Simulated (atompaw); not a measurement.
## Pseudopotential generation for tungsten: PAW (atompaw), PBE, scalar-relativistic.

```json
{"Element": "W", "Generator": "atompaw 4.2.0.5", "Type": "PAW", "Functional": "PBE", "Relativity": "scalar-relativistic", "Frozen core": "[Xe]", "Valence charge": "20", "Reference configuration": "4f14 5d4 6s1.75 6p0 (charge +0.25)", "Partial waves": "6s (bound): rc 2.40 bohr; 6s channel at -0.1 Ry: rc 2.95 bohr; 6p (bound, empty): rc 2.95 bohr; 6p channel at 0.3 Ry: rc 2.95 bohr; 5d (bound): rc 2.95 bohr; 5d channel at -0.15 Ry: rc 2.35 bohr; 4f (bound): rc 0.60 bohr; 4f channel at -0.4 Ry: rc 0.60 bohr", "Local potential": "bessel scheme, radius 2.35 bohr", "Core correction": "smooth core density matched at 1.90 bohr", "Augmentation charge": "sinc compensation charge, radius 2.15 bohr; PAW radius 2.95 bohr; waves and projectors: custom rrkj vanderbiltortho"}
```

All-electron outer shells of the reference configuration (PBE, scalar-relativistic, ld1.x):

```csv
shell,level (eV),outermost node (bohr),outermost maximum (bohr)
5s,-80.83,0.53,0.96
5p,-44.97,0.57,1.09
4f,-34.96,–,0.43
6s,-7.26,1.28,2.64
5d,-6.19,0.63,1.49
6p,-2.63,1.53,3.61
```

Question: Does the generator finish with these settings?

Answer: Yes, a potential is produced.

Question: What does a ghost test show?

Answer: No extra level below or beside the all-electron valence levels (s, p, d, f tested). The logarithmic derivative shows an extra or strongly shifted pseudo pole above the reference energy (s near 1.38 Ry).

Question: Is the overlap operator S = 1 + Σ q|β⟩⟨β| positive definite (Bessel basis up to 400 Ry)?

Answer: Barely: its lowest eigenvalue is 0.019 (s channel).

Timing: the atompaw run behind this needed 7.8 s of wall time on one thread (processor not recorded).
